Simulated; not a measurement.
Reactions of C3H8Cd, SMILES `C[CH2][Cd][CH3]`.

Program: an electronic-structure code. Geometries: PBE0-D4/def2-TZVP. ΔE: electronic, gas phase. CCSD(T)/CBS is the MP2 limit (def2-TZVPP, def2-QZVPP) plus CCSD(T) − MP2 in def2-TZVPP, frozen cores. This one scheme is used for every species, atoms too. Functionals use def2-TZVPP. Open shells (•) are unrestricted, without spin–orbit coupling. Spin–orbit coupling would lower the free atoms: a little for C. Elements past krypton have def2 core potentials. For Cd, Sn outer-core shells are correlated without core-valence functions, so the limit isn't a true one: a few kJ/mol of doubt a bond, and 10 to 20 or more in all where bonds break to atoms. Each species was taken in one conformer, which may not be the lowest.

```json
{"reaction": "`C[CH2][Cd][CH3]` + `CC` → `C[CH2][Cd][CH2]C` + CH₄", "ωB97M-V (kcal/mol)": "2.9", "CCSD/CBS(def2) (kcal/mol)": "2.9"}
{"reaction": "`C[CH2][Cd][CH3]` → 3 C• + Cd (atom) + 8 H•", "ωB97M-V (kcal/mol)": "984.9", "CCSD/CBS(def2) (kcal/mol)": "968.8"}
{"reaction": "`C[CH2][Cd][CH3]` + H₂O → `C[CH2][Cd][OH]` + CH₄", "ωB97M-V (kcal/mol)": "-10.8", "CCSD/CBS(def2) (kcal/mol)": "-10.9"}
{"reaction": "`C[CH2][Cd][CH3]` + NH₃ → `[CH3][Cd][NH2]` + `CC`", "ωB97M-V (kcal/mol)": "-7.3", "CCSD/CBS(def2) (kcal/mol)": "-7.6"}
{"reaction": "`C[CH2][Cd][CH3]` + HCl → `C[CH2][Cd][Cl]` + CH₄", "ωB97M-V (kcal/mol)": "-40.3", "CCSD/CBS(def2) (kcal/mol)": "-41.1"}
{"reaction": "`C[CH2][Cd][CH3]` + H–F → `C[CH2][Cd][F]` + CH₄", "ωB97M-V (kcal/mol)": "-21.6", "CCSD/CBS(def2) (kcal/mol)": "-21.1"}
{"reaction": "`C[CH2][Cd][CH3]` + `CC(C)(C)O` → `[CH3][Cd][O]C(C)(C)C` + `CC`", "ωB97M-V (kcal/mol)": "-13.1", "CCSD/CBS(def2) (kcal/mol)": "-13.3"}
{"reaction": "`C[CH2][Cd][CH3]` + H₂ → `[CH3][Cd][CH3]` + CH₄", "ωB97M-V (kcal/mol)": "-21.6", "CCSD/CBS(def2) (kcal/mol)": "-21.7"}
{"reaction": "`C[CH2][Cd][CH3]` + `C[NH][SnH2][OH]` → `C[N](C)[SnH2][OH]` + `[CH3][Cd][CH3]`", "ωB97M-V (kcal/mol)": "2.1", "CCSD/CBS(def2) (kcal/mol)": "2.3"}
{"reaction": "`C[CH2][Cd][CH3]` + H₂S → `[CH3][Cd][SH]` + `CC`", "ωB97M-V (kcal/mol)": "-32.7", "CCSD/CBS(def2) (kcal/mol)": "-33.4"}
```

(1) Give the CCSD(T)/CBS values in the same order. (Estimate.)

Largest T1 diagnostic: 0.015, for Cd (atom).

Answers

(1) Computed: 2.5, 980.5, -10.7, -7.2, -40.0, -20.2, -13.6, -20.8, 2.2, -32.6 kcal/mol.

Wall times of runs on species here (2 to 19 atoms): PBE0-D4/def2-TZVPP single point (20 runs), 0.05 to 10 s each on 2 to 4 threads, plus one NVIDIA H100 GPU for 3 of the runs; CCSD(T)/def2-QZVPP single point (8 runs), 0.15 s to 4.8 min each on 2 threads; MP2/def2-QZVPP single point (12 runs), 3.3 to 50 s each on 2 to 4 threads, plus one NVIDIA H100 GPU for 3 of the runs; PBE0-D4/def2-TZVP vibrational analysis (16 runs), 0.15 s to 2.6 min each on 2 to 4 threads, plus one NVIDIA H100 GPU for one of the runs. They ran on various AMD EPYC and Arm Neoverse processors (where recorded). Some hosts and some GPUs were shared with other jobs. The program was a development build.
